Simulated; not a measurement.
A structure relaxed at r2SCAN-D4/def2-SVP, charge -1, singlet:

```
atom   x (Å)   y (Å)   z (Å)
  C1   2.222  -1.156   1.228
  C2   3.722  -1.362   1.241
  C3   1.467  -1.523   2.358
  C4   0.061  -1.438   2.387
  C5  -0.686  -1.934   3.607
  C6  -2.221   1.149  -1.230
  C7  -3.723   1.343  -1.247
  C8  -1.467   1.519  -2.360
  C9  -0.061   1.444  -2.386
 C10   0.685   1.949  -3.603
Co11   0.002   0.003   0.001
 F12  -0.463  -1.290  -1.191
 F13   0.468   1.297   1.193
 O14   1.770  -0.669   0.157
 O15  -0.676  -0.993   1.467
 O16  -1.767   0.673  -0.155
 O17   0.678   1.002  -1.464
 H18   4.074  -1.880   2.145
 H19   4.017  -1.934   0.348
 H20   4.215  -0.378   1.169
 H21   1.986  -1.937   3.226
 H22  -0.024  -2.384   4.361
 H23  -1.444  -2.669   3.294
 H24  -1.229  -1.086   4.056
 H25  -4.082   1.825  -2.168
 H26  -4.207   0.360  -1.135
 H27  -4.020   1.947  -0.374
 H28  -1.987   1.927  -3.230
 H29   0.023   2.409  -4.350
 H30   1.225   1.105  -4.062
 H31   1.446   2.680  -3.284
```

(1) Give its formula, name or SMILES and point group.

(2) Summarise the bond lengths by kind (pairs closer than 1.2 times the sum of covalent radii, bridged metal pairs left out).

## Answers

(1) trans-[CoF2(acac)2]- (C10H14CoF2O4⁻). Point group C2h (tolerance 0.1 Å).

(2) 8 × C–C 1.41 to 1.51 Å; 4 × Co–O 1.90 Å; 4 × C–O 1.26 Å; 2 × Co–F 1.82 Å; 14 × C–H 1.09 to 1.10 Å. The metal has 6 neighbours: F 1.82 Å, F 1.82 Å, O 1.90 Å, O 1.90 Å, O 1.90 Å, O 1.90 Å.

The restricted singlet is unstable towards broken spin symmetry in Hartree–Fock (as tested in another run); at r2SCAN-D4/def2-SVP this wasn't settled.

Time and hardware: the r2SCAN-D4/def2-SVP relaxation behind this (31 atoms in its input) needed 71 s (wall time) on one NVIDIA H100 GPU, with 2 threads of AMD EPYC 7R13. Launch command: `dft run in.yaml --threads 2 --pin off --events-out ev --progress --plain --max-ram 32768MiB --backend cuda --devices 0, --max-vram 18GiB`. The host and GPU were shared with other jobs. The program was a development build.
